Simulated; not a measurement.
Reactions of CH$_{4}$OSZn (`O[CH2][Zn][SH]`).

Computed with an electronic-structure code on PBE0-D4/def2-TZVP structures; ΔE is electronic, products minus reactants. CCSD(T)/CBS is the MP2 limit (def2-TZVPP, def2-QZVPP) plus CCSD(T) − MP2 in def2-TZVPP, frozen cores. This one scheme is used for every species, atoms too. Functionals use def2-TZVPP. B3LYP here is the variant with VWN-RPA as its local correlation; programs differ in this. No spin–orbit coupling; open shells (•) take unrestricted orbitals. Spin–orbit coupling would lower the free atoms: a little for C, O, S. For Br outer-core shells are correlated without core-valence functions, so the limit isn't a true one: a few kJ/mol of doubt a bond, and 10 to 20 or more in all where bonds break to atoms. Scalar relativity is left out up to krypton. Each species was taken in one conformer, which may not be the lowest.

```tsv
reaction	CCSD(T)/CBS(def2) (eV)
`O[CH2][Zn][SH]` + H₂S → `[SH][Zn][SH]` + CH₃OH	?
`O[CH2][Zn][SH]` + H₂O → `[OH][Zn][SH]` + CH₃OH	-0.79
`O[CH2][Zn][SH]` + CH₃SH → `C[S][Zn][SH]` + CH₃OH	-1.29
`O[CH2][Zn][SH]` → `[CH2]` (triplet) + `[OH][Zn][SH]`	?
`O[CH2][Zn][SH]` → C• + 4 H• + O• + S• + Zn (atom)	?
`O[CH2][Zn][SH]` + `C=C=CO` → `[OH][Zn][SH]` + `C=C=CCO`	-1.46
`O[CH2][Zn][SH]` + `C[SiH](F)S` → `[SH][Zn][SH]` + `C[SiH](F)CO`	-0.59
`O[CH2][Zn][SH]` + `CC(N)S` → `O[CH2][ZnH]` + `NC(S)CS`	1.63
`O[CH2][Zn][SH]` + NH₃ → `[NH2][Zn][SH]` + CH₃OH	-0.56
`O[CH2][Zn][SH]` + `Cl[SiH2]Br` → `[SH][Zn][Cl]` + `OC[SiH2]Br`	-0.73
```

(1) Fill in the missing values. (Best estimate.)

Largest T1 diagnostic: 0.017, for Zn (atom).

Answers

(1) The program gave: `O[CH2][Zn][SH]` + H₂S → `[SH][Zn][SH]` + CH₃OH: -1.42 eV; `O[CH2][Zn][SH]` → `[CH2]` (triplet) + `[OH][Zn][SH]`: +3.09 eV; `O[CH2][Zn][SH]` → C• + 4 H• + O• + S• + Zn (atom): +25.57 eV.

Wall times of runs on species here (3 to 12 atoms): PBE0-D4/def2-TZVPP single point (21 runs), 0.2 to 5 s each; MP2/def2-QZVPP single point (8 runs), 11 to 34 s each; PBE0-D4/def2-TZVP relaxation (21 runs), 0.6 to 59 s each; PBE0-D4/def2-TZVP vibrational analysis (19 runs), 0.8 s to 3.7 min each. They ran on 2 to 4 threads of various AMD EPYC, Arm Neoverse and Intel Xeon processors (where recorded). Some hosts were shared, so the times are rough. The program was a development build.
